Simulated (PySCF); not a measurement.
Someone meant to run DF-MP2/aug-cc-pVDZ run with PySCF on aluminum atom (Al), doublet.

The PySCF input:
```python
from pyscf import gto, scf, mp

mol = gto.Mole()
mol.atom = '''
    Al    0.00000000    0.00000000    0.00000000
'''
mol.basis = 'aug-cc-pvdz'
mol.spin = 1
mol.verbose = 4
mol.build()

mf = scf.UHF(mol)
mf = mf.density_fit(auxbasis='def2-universal-jkfit')
mf.kernel()

pt = mp.MP2(mf, frozen=[1, 2, 3, 4, 5])
pt.kernel()
print('E(MP2) = %.10f' % pt.e_tot)
```

The log (banner, timings and long lists left out):

```
PySCF version 2.14.0

[INPUT] verbose = 4
[INPUT] num. atoms = 1
[INPUT] num. electrons = 13
[INPUT] charge = 0
[INPUT] spin (= nelec alpha-beta = 2S) = 1
[INPUT] symmetry False subgroup None
[INPUT] Mole.unit = angstrom
[INPUT] Symbol           X                Y                Z      unit          X                Y                Z       unit  Magmom
[INPUT]  1 Al     0.000000000000   0.000000000000   0.000000000000 AA    0.000000000000   0.000000000000   0.000000000000 Bohr   0.0

nuclear repulsion = 0
number of shells = 8
number of NR pGTOs = 50
number of NR cGTOs = 27
basis = aug-cc-pvdz
ecp = {}

******** <class 'pyscf.df.df_jk.DFUHF'> ********
method = DFUHF
initial guess = minao
damping factor = 0
level_shift factor = 0
DIIS = <class 'pyscf.scf.diis.CDIIS'>
diis_start_cycle = 1
diis_space = 8
diis_damp = 0
SCF conv_tol = 1e-09
SCF conv_tol_grad = None
SCF max_cycles = 50
direct_scf = False
number electrons alpha = 7  beta = 6
Set gradient conv threshold to 3.16228e-05
******** <class 'pyscf.df.df.DF'> ********
auxbasis = def2-universal-jkfit
init E= -241.746936419423

cycle= 1 E= -241.843015877169  delta_E= -0.0961  |g|= 0.0699  |ddm|= 0.558
cycle= 2 E= -241.866355385353  delta_E= -0.0233  |g|= 0.0367  |ddm|= 0.323
cycle= 3 E= -241.872552447965  delta_E= -0.0062  |g|= 0.0182  |ddm|= 0.169
cycle= 4 E= -241.874127248863  delta_E= -0.00157  |g|= 0.00316  |ddm|= 0.126
cycle= 5 E= -241.87415478368  delta_E= -2.75e-05  |g|= 0.0011  |ddm|= 0.0133
cycle= 6 E= -241.874158610168  delta_E= -3.83e-06  |g|= 0.000173  |ddm|= 0.00695
cycle= 7 E= -241.874158685684  delta_E= -7.55e-08  |g|= 2.37e-05  |ddm|= 0.00115
cycle= 8 E= -241.874158688535  delta_E= -2.85e-09  |g|= 4.13e-06  |ddm|= 0.000212
cycle= 9 E= -241.874158688579  delta_E= -4.43e-11  |g|= 7.62e-07  |ddm|= 1.7e-05
Extra cycle  E= -241.874158688581  delta_E= -1.96e-12  |g|= 3.28e-07  |ddm|= 3.23e-06
converged SCF energy = -241.874158688581  <S^2> = 0.76832085  2S+1 = 2.0182377

******** <class 'pyscf.mp.dfump2.DFUMP2'> ********
nocc = (np.int64(2), np.int64(1)), nmo = (22, 22)
frozen orbitals [1, 2, 3, 4, 5]
E(DFUMP2) = -241.874160887962  E_corr = -2.19938090250169e-06
E(SCS-DFUMP2) = -241.874161285285  E_corr = -2.59670392613283e-06
E_corr(same-spin) = -4.90997963875292e-08
E_corr(oppo-spin) = -2.15028110611416e-06
E(MP2) = -241.8741608880
```

**Question.** Why isn't this the intended calculation, and what should change?

**Answer.** The frozen orbitals were listed from 1, but PySCF counts from 0. The run ends without an error, but with the wrong result: -241.87416 Eh against -241.90516 Eh for the correct input (19.45 kcal/mol). Signs: MP2 correlation energy 0.0000 Eh in place of -0.0310 Eh. Mend: frozen=5.
```diff
-pt = mp.MP2(mf, frozen=[1, 2, 3, 4, 5])
+pt = mp.MP2(mf, frozen=5)
 pt.kernel()
```
